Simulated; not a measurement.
The gradient vanishes at this geometry of H4Pt, reached from a start meant as square-planar PtH4. On the way the hydrogens paired up, giving the D2d bis(dihydrogen) complex Pt(H₂)₂.

```xyz
5

Pt     0.0000     0.0000     0.0000
H      1.3565     0.8761    -0.3877
H      0.9155     1.3622     0.2531
H     -1.3709    -0.9004    -0.2603
H     -0.9011    -1.3379     0.3950
```
Charge 0, spin multiplicity 1.

Question: Minimum or saddle, according to PBE0/def2-TZVP with def2 ECPs, unrestricted as run?

Answer: Minimum. Modes (cm⁻¹): 389, 389, 854, 876, 1400, 1986, 1986, 2526, 2624. No other multiplicity that converged ends lower. At this point <S²> = 0.00. Spin–orbit coupling is left out, which matters for heavy atoms.
